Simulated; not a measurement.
Geometry optimisation, RKS PBE0-D4/STO-3G.

The input (input.yaml):

```yaml
crystal:
  periodic: [false, false, false]
  atoms:
    - { symbol: C, position_ang: [-0.0322, -1.6486, 1.9291] }
    - { symbol: Al, position_ang: [0.4685, -0.5039, 0.3554] }
    - { symbol: C, position_ang: [2.1933, 0.3874, 0.3338] }
    - { symbol: O, position_ang: [3.0553, 0.2641, 1.2923] }
    - { symbol: C, position_ang: [-0.7605, -0.2813, -1.205] }
    - { symbol: Si, position_ang: [-1.1579, 1.5528, -1.4063] }
    - { symbol: H, position_ang: [0.6613, -2.4391, 2.0529] }
    - { symbol: H, position_ang: [-1.0596, -1.9914, 1.734] }
    - { symbol: H, position_ang: [-0.0815, -0.9564, 2.8723] }
    - { symbol: H, position_ang: [2.523, 0.9949, -0.4771] }
    - { symbol: H, position_ang: [-1.7093, -0.8367, -0.976] }
    - { symbol: H, position_ang: [-0.2587, -0.6522, -2.0906] }
    - { symbol: H, position_ang: [0.0347, 2.3109, -1.6725] }
    - { symbol: H, position_ang: [-2.094, 1.7142, -2.5299] }
    - { symbol: H, position_ang: [-1.8041, 2.0345, -0.1831] }
basis:
  gaussian: { orbitals: STO-3G }
hamiltonian:
  xc: pbe0
  dispersion: d4
relax:
  f_tol: 0.015
  max_steps: 40
output:
  orbitals: {}
```

Launched with:

```bash
$ dft run input.yaml --threads 1 --pin off --max-ram 2048MiB --backend cpu --events-out ev --progress --plain --runs-dir out
```

Q: Where does it end, and by what steps?

A: It did not converge within its limit. The force dipped under the threshold on the way, but the program's further checks kept it going. Limits of this set-up: minimal basis. After 39 steps the energy has fallen by 0.655 eV; O4 moved furthest, 1.03 Å.

| step | energy less start (eV) | largest force component (eV/Å) | accepted |
| --- | --- | --- | --- |
| 0 | 0.0000 | 4.611 | yes |
| 2 | -0.2122 | 4.485 | no |
| 4 | -0.6208 | 0.412 | no |
| 6 | -0.6427 | 0.050 | yes |
| 8 | -0.6440 | 0.039 | yes |
| 10 | -0.6457 | 0.075 | yes |
| 12 | -0.6470 | 0.051 | yes |
| 14 | -0.6486 | 0.079 | yes |
| 16 | -0.6500 | 0.027 | yes |
| 18 | -0.6506 | 0.130 | yes |
| 20 | -0.6514 | 0.031 | yes |
| 22 | -0.6517 | 0.037 | yes |
| 24 | -0.6521 | 0.078 | yes |
| 26 | -0.6527 | 0.035 | yes |
| 28 | -0.6526 | 0.035 | no |
| 30 | -0.6529 | 0.143 | yes |
| 32 | -0.6534 | 0.079 | yes |
| 34 | -0.6536 | 0.034 | yes |
| 36 | -0.6541 | 0.070 | yes |
| 38 | -0.6544 | 0.079 | yes |
| 39 | -0.6550 | 0.070 | yes |

```xyz
15
Properties=species:S:1:pos:R:3
C -0.179 -1.239 1.900
Al 0.562 -0.519 0.300
C 2.433 0.025 0.252
O 3.397 -0.571 0.796
C -0.492 -0.229 -1.256
Si -1.399 1.401 -1.229
H 0.438 -2.048 2.304
H -1.189 -1.636 1.760
H -0.242 -0.478 2.686
H 2.682 0.964 -0.337
H -1.235 -1.026 -1.366
H 0.132 -0.256 -2.155
H -0.461 2.494 -1.117
H -2.186 1.603 -2.422
H -2.282 1.464 -0.088
```

The run took 2.8 min on 1 thread of Arm Neoverse V1, on a shared host, peak memory 0.16 GiB.
